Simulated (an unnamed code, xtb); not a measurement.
# B2Cl2GeH4: which of two structures lies lower

We compare a, a singlet given by its coordinates, with b, a singlet given by its coordinates. Both are isolated molecules in the gas phase, relaxed with B3LYP-D3(BJ)/def2-SVP.

a (Å):

```
atom    x (Å)    y (Å)    z (Å)
   B   0.7826  -0.2387  -0.8063
   B  -0.7498  -0.4301  -0.1220
  Cl  -2.1448   0.7342  -0.5052
  Cl   0.8428   3.0414  -0.5208
  Ge   0.0558   1.5131   0.8737
   H  -0.9965  -1.2143   0.7520
   H   1.0226   0.4696  -1.7408
   H  -0.2724  -1.0192  -1.1937
   H   1.6210  -0.9695  -0.3417
```

Close contacts (Å): B1–B2 1.69, B1–Ge5 2.53, B2–Cl3 1.86, B2–Ge5 2.33, Cl3–Ge5 2.71, Cl4–Ge5 2.21, B1–H7 1.20, B1–H8 1.37, B1–H9 1.21, B2–H6 1.20, B2–H8 1.31.

b (Å):

```yaml
atoms:
  - { symbol: B, position_ang: [-0.9055, 2.0319, -2.3159] }
  - { symbol: B, position_ang: [0.5700, 1.4778, -1.7050] }
  - { symbol: Cl, position_ang: [-0.4669, 0.9465, 1.2714] }
  - { symbol: Cl, position_ang: [1.7811, 2.7197, -1.0503] }
  - { symbol: Ge, position_ang: [-0.6760, 2.7089, -0.0764] }
  - { symbol: H, position_ang: [-1.7121, 1.1753, -2.5689] }
  - { symbol: H, position_ang: [0.2440, 1.7536, -2.9669] }
  - { symbol: H, position_ang: [-1.1358, 3.1785, -2.6184] }
  - { symbol: H, position_ang: [0.8645, 0.3323, -1.5482] }
```

Close contacts (Å): B1–B2 1.69, B1–Ge5 2.35, B2–Cl4 1.85, B2–Ge5 2.39, Cl3–Ge5 2.23, Cl4–Ge5 2.64, B1–H6 1.20, B1–H7 1.35, B1–H8 1.21, B2–H7 1.33, B2–H9 1.19.

Q: Which of the two would you expect CCSD(T)/def2-SVP + ΔMP2/def2-TZVPP electronic energies to favour?

A: Structure b; the calculation gives E(b) − E(a) = −0.245 eV.

Level by level:

```json
{"level": "B3LYP-D3(BJ)/def2-SVP", "geometry": "B3LYP-D3(BJ)/def2-SVP", "E(b) − E(a) (eV)": "−0.223", "departure from the last row (eV)": "+0.021", "job, with rough time for the two": "optimisation, 2.1 min"}
{"level": "HF/def2-SVP", "geometry": "B3LYP-D3(BJ)/def2-SVP", "E(b) − E(a) (eV)": "−0.202", "departure from the last row (eV)": "+0.043", "job, with rough time for the two": "part of the CCSD(T) run"}
{"level": "MP2/def2-SVP", "geometry": "B3LYP-D3(BJ)/def2-SVP", "E(b) − E(a) (eV)": "−0.261", "departure from the last row (eV)": "−0.016", "job, with rough time for the two": "part of the CCSD(T) run"}
{"level": "CCSD(T)/def2-SVP", "geometry": "B3LYP-D3(BJ)/def2-SVP", "E(b) − E(a) (eV)": "−0.241", "departure from the last row (eV)": "+0.004", "job, with rough time for the two": "single point"}
{"level": "CCSD(T)/def2-SVP + ΔMP2/def2-TZVPP", "geometry": "B3LYP-D3(BJ)/def2-SVP", "E(b) − E(a) (eV)": "−0.245", "departure from the last row (eV)": "", "job, with rough time for the two": "single point, 58 s"}
```

The levels shown agree on the order. The largest departure from CCSD(T)/def2-SVP + ΔMP2/def2-TZVPP is that of HF/def2-SVP, 0.043 eV. Levels run at GFN2-xTB geometries aren't shown. The last row adds to CCSD(T) the change of the MP2 difference between the two basis sets, here −0.004 eV.

With harmonic frequencies from B3LYP-D3(BJ)/def2-SVP (ideal gas, rigid rotor, one conformer each, 298.15 K, 1 atm): on the last row, ΔE + ΔZPE = −0.236 eV. A mode under 50 cm⁻¹ makes harmonic enthalpies and free energies unreliable, so none is given.

The correlated steps freeze 21 core orbitals; the filled d shell of Ge is correlated, in a basis made for valence electrons. Run with the unnamed code; the last row on 2 threads of Intel(R) Xeon(R) Platinum 8488C (Sapphire Rapids) on a shared host.

Hardware: 14 timed runs behind this (inputs of 9 atoms), on 2 threads of Intel Xeon Platinum 8488C (Sapphire Rapids). The machines were shared with other jobs. The unnamed code was a development build.
